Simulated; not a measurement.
Reactions of CH8OSi3 (`C[SiH]1[SiH2]O[SiH2]1`).

Calculated with an electronic-structure code (gas phase, PBE0-D4/def2-TZVP geometries, no zero-point term in ΔE). CBS: MP2 limit from def2 TZ/QZ plus the TZ coupled-cluster correction, frozen cores. This one scheme is used for every species, atoms too. Functionals use def2-TZVPP. B3LYP here is the variant with VWN-RPA as its local correlation; programs differ in this. No spin–orbit coupling; open shells (•) take unrestricted orbitals. Spin–orbit coupling would lower the free atoms: a little for C, O, Si. Elements past krypton have def2 core potentials. Bonds to I are less sure, by a few kJ/mol each and by 10 to 20 or more in all where they break to atoms, as the def2 sets lack core-valence functions. Each species was taken in one conformer, which may not be the lowest.

```
                                                                            reaction  B3LYP-D4 (kcal/mol)  B2PLYP (kcal/mol)  r2SCAN-D4 (kcal/mol)  CCSD(T)/CBS(def2) (kcal/mol)
`C[SiH]1[SiH2]O[SiH2]1` + `S[SiH](Cl)Cl` → `CS[SiH](Cl)Cl` + `O1[SiH2][SiH2][SiH2]1`                  9.9               10.5                  10.7                          10.3
                                    `C[SiH]1[SiH2]O[SiH2]1` → C• + 8 H• + O• + 3 Si•               1072.1             1059.5                1078.0                        1077.8
               `C[SiH]1[SiH2]O[SiH2]1` → `[CH2]` (triplet) + `O1[SiH2][SiH2][SiH2]1`                111.3              110.6                 108.1                         113.0
          `C[SiH]1[SiH2]O[SiH2]1` + `C=C(N)I` → `C=C(I)NC` + `O1[SiH2][SiH2][SiH2]1`                 13.4               13.5                  14.3                          13.7
                       `C[SiH]1[SiH2]O[SiH2]1` + NH₃ → `N[SiH]1[SiH2]O[SiH2]1` + CH₄                -11.4              -11.4                 -10.6                         -10.1
                        `C[SiH]1[SiH2]O[SiH2]1` + H₂ → `O1[SiH2][SiH2][SiH2]1` + CH₄                 -7.8               -8.8                  -7.0                          -7.3
```

Largest T1 diagnostic: 0.014, for `O1[SiH2][SiH2][SiH2]1`.

Wall times of runs on species here (2 to 13 atoms): PBE0-D4/def2-TZVPP single point (11 runs), 0.05 to 9.5 s each; r2SCAN-D4/def2-TZVPP single point (11 runs), 0.2 to 12 s each; PBE0-D4/def2-TZVP relaxation (11 runs), 0.15 s to 1.7 min each; PBE0-D4/def2-TZVP vibrational analysis (9 runs), 0.15 s to 8.4 min each. They ran on 2 to 4 threads of various AMD EPYC, Arm Neoverse and Intel Xeon processors (where recorded). Some hosts were shared with other jobs. The program was a development build.
